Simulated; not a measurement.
C₄H₅Ga (`C=CC#[C][GaH2]`) from Hartree–Fock to CCSD(T)

```xyz
10

C     2.076    0.748   -1.084
C     0.748    0.845   -1.149
C    -0.133    0.197   -0.251
C    -0.914   -0.348    0.507
Ga   -2.129   -1.212    1.698
H     2.706    1.265   -1.797
H     2.561    0.151   -0.320
H     0.288    1.450   -1.926
H    -1.543   -2.105    2.837
H    -3.660   -0.991    1.486
```

The species carries charge 0 and has multiplicity 1. Correlated methods include outer-core shells of Ga, which these sets cover unevenly. Scalar relativity is left out up to krypton. Geometry: relaxed with PBE0-D4/def2-TZVP. Frozen core, restricted reference, the Gaussian-basis code of the program.

| basis | HF (Eh) | MP2 corr. | CCSD corr. | (T) | CCSD(T) total |
| --- | --- | --- | --- | --- | --- |
| def2-SVP | ? | ? | -0.75078 | -0.03122 | ? |
| def2-TZVPP | -2077.60450 | -0.84406 | -0.86734 | ? | ? |
| def2-QZVPP | ? | -1.12994 | – | – | – |

Question: Fill in the withheld values. (An estimate is asked.)

Answer: Computed: def2-SVP HF (Eh): -2077.18383; def2-SVP MP2 corr.: -0.72226; def2-SVP CCSD(T) total: -2077.96583; def2-TZVPP (T): -0.04342; def2-TZVPP CCSD(T) total: -2078.51526; def2-QZVPP HF (Eh): -2077.65142.

Wall times of runs on this molecule (10 atoms): PBE0-D4/def2-SVP single point, 0.85 s; PBE0-D4/def2-TZVPP single point, 1.9 s; PBE0-D4/def2-QZVPP single point, 5.5 s; MP2/def2-QZVPP single point, 17 s; CCSD(T)/def2-TZVPP single point, 74 s; PBE0-D4/def2-TZVP vibrational analysis, 1.7 min. They ran on 4 threads of Intel Xeon Platinum 8581C. The hosts were shared, and the program was a development build.
